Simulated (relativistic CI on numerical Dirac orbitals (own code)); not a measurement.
Radial Dirac CI calculation of Sm IV.

Command:

```sh
python run_levels.py task.json out
```

Input:

```
atom Sm  Z=62  charge=3  electrons=59
nucleus A=152  rms_radius_fm=4.5737
hamiltonian dirac-coulomb  breit=off  qed=on  c_scale=1
orbitals kli  potential=per-configuration
slater_scale 1
correlation none
mixing on
grid step=0.0125 r_max=64.9
scf mixing=0.4 start=green max_iterations=150 tolerance=2e-08 node_fill=0.05
configurations
  [Xe] 4f5
  [Xe] 4f4 6s
end
```

Output:

```
SCF 1: [Xe] 4f5
 iter      energy (Ha)   residual   last orbital (Ha)
    1    -10403.630310   2.30e+00     -3.27034
    2    -10425.790263   7.81e-01     -2.32493
    3    -10427.718609   2.28e-01     -2.12238
    4    -10427.896474   1.47e-01     -2.13241
    5    -10427.958942   1.32e-02     -2.12240
    6    -10427.960297   9.12e-03     -2.13099
    7    -10427.958434   1.37e-03     -2.13456
    8    -10427.958680   3.58e-04     -2.13457
    9    -10427.958644   4.25e-05     -2.13518
   10    -10427.958636   8.43e-06     -2.13518
   11    -10427.958638   7.25e-07     -2.13518
   12    -10427.958638   4.96e-08     -2.13518
   13    -10427.958638   3.28e-08     -2.13518
   14    -10427.958638   2.24e-09     -2.13518
SCF 2: [Xe] 4f4 6s
 iter      energy (Ha)   residual   last orbital (Ha)
    1    -10406.599229   2.16e+00     -1.31902
    2    -10425.314258   8.03e-01     -1.08277
    3    -10427.353591   1.97e-01     -0.99638
    4    -10427.506246   1.38e-01     -0.99330
    5    -10427.534263   3.76e-02     -0.98466
    6    -10427.531078   1.12e-02     -0.97909
    7    -10427.532151   3.64e-03     -0.97977
    8    -10427.532585   2.43e-05     -0.98009
    9    -10427.532592   1.41e-05     -0.98006
   10    -10427.532590   4.94e-06     -0.98005
   11    -10427.532591   2.65e-08     -0.98005
   12    -10427.532591   3.12e-08     -0.98005
   13    -10427.532591   2.52e-10     -0.98005
orbital energies (Ha): 4p3/2 -10.3082  4d3/2 -6.3356  4d5/2 -6.1603  5s -2.9478  5p1/2 -2.2775  5p3/2 -2.1352  4f5/2 -1.5545  4f7/2 -1.5324
configuration averages (Ha): Dirac-Coulomb, Breit, QED
  4f5                         -10427.958638    0.000000    6.220638
  4f4 6s                      -10427.532591    0.000000    6.221894
levels: no., configuration, term, J, E (cm-1), weight
   1 4f5                    6H*  5/2              0.0  0.96
   2 4f5                    6H*  7/2           1123.4  0.98
   3 4f5                    6H*  9/2           2456.2  0.98
   4 4f5                    6H*  11/2          3945.7  0.98
   5 4f5                    6H*  13/2          5548.0  0.98
   6 4f5                    6H*  15/2          7225.4  0.96
   7 4f5                    6F*  1/2           7849.9  0.97
   8 4f5                    6F*  3/2           8131.9  0.96
   9 4f5                    6F*  5/2           8698.9  0.95
  10 4f5                    6F*  7/2           9663.8  0.95
  11 4f5                    6F*  9/2          10990.0  0.97
  12 4f5                    6F*  11/2         12578.9  0.98
  13 4f5                    4G*  5/2          20661.5  0.49
  14 4f5                    4F*  3/2          21168.0  0.96
lowest total energy -10421.998578 Ha
end: converged
```

Against the reference input this run has: nuclear radius 4.5737 fm, Breit term off. The reference run ends at -10412.585619 Ha with Breit and QED terms. With a changed speed of light or nuclear radius the levels are not those of the real ion, and the QED model is not rescaled.

With so few configurations and no correlation, terms lie too far apart (by 10 to 50 % or more near neutrality), their order can be wrong, and levels of other configurations are missing.
